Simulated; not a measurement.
# Ligand exchange: B(CH3)2F + SnH3F → BH(CH3)2 + SnH2F2

Species: B(CH3)2F, singlet; SnH3F `[F][SnH3]`, singlet; BH(CH3)2, singlet; SnH2F2 `[F][SnH2][F]`, singlet. The partners trade F for H: B–F and Sn–H bonds give way to B–H and Sn–F.

Shapes, held fixed at every level: PBE0-D4/def2-TZVP. Programs: an electronic-structure code. The zero-point and thermal change to 298 K, harmonic and unscaled (PBE0-D4/def2-TZVP), is +1.6 kJ/mol.

```json
{"level": "SPW92/def2-TZVPP", "kind": "LDA", "ΔH(298 K) (kJ/mol)": "+114.9", "less CCSD(T)/def2-TZVPP": "+10.8"}
{"level": "BHLYP-D4/def2-TZVPP", "kind": "global hybrid", "ΔH(298 K) (kJ/mol)": "+102.3", "less CCSD(T)/def2-TZVPP": "-1.8"}
{"level": "r2SCAN0-D4/def2-TZVPP", "kind": "global hybrid", "ΔH(298 K) (kJ/mol)": "+103.7", "less CCSD(T)/def2-TZVPP": "-0.4"}
{"level": "wB97M-V/def2-TZVPP", "kind": "range-separated hybrid", "ΔH(298 K) (kJ/mol)": "+101.3", "less CCSD(T)/def2-TZVPP": "-2.8"}
{"level": "MP2/def2-TZVPP", "kind": "perturbation theory", "ΔH(298 K) (kJ/mol)": "+100.8", "less CCSD(T)/def2-TZVPP": "-3.3"}
{"level": "CCSD(T)/def2-SVP", "kind": "coupled cluster or CI", "ΔH(298 K) (kJ/mol)": "+120.1", "less CCSD(T)/def2-TZVPP": "+16.0"}
{"level": "CCSD/def2-SVP", "kind": "coupled cluster or CI", "ΔH(298 K) (kJ/mol)": "+119.3", "less CCSD(T)/def2-TZVPP": "+15.2"}
{"level": "CCSD(T)/def2-TZVPP", "kind": "coupled cluster or CI", "ΔH(298 K) (kJ/mol)": "+104.1", "less CCSD(T)/def2-TZVPP": "0.0"}
```

The highest level, CCSD(T)/def2-TZVPP, gives ΔH(298 K) = +104.1 kJ/mol; the levels span +100.8 to +120.1. The column of differences is taken from that level and isn't an error. No measured value is set beside it here. For atoms past krypton def2 sets carry core potentials with scalar relativity. Outer-core shells of Sn are correlated in most correlated rows, in sets that cover them unevenly.

Cost: 28 timed runs behind this (inputs of 5 to 10 atoms) took 0.45 to 88 s of wall time each (median 3 s), on 2 to 4 threads of Arm Neoverse V2 (where recorded). For example: BHLYP-D4/def2-TZVPP single point (4 runs), 0.95 to 3.6 s each; r2SCAN0-D4/def2-TZVPP single point (4 runs), 1.5 to 4.7 s each; wB97M-V/def2-TZVPP single point (4 runs), 3.4 to 11 s each; PBE0-D4/def2-TZVP vibrational analysis (4 runs), 9.5 to 88 s each. This isn't a like-for-like benchmark. Some hosts were shared, so the times are rough. The program was a development build.
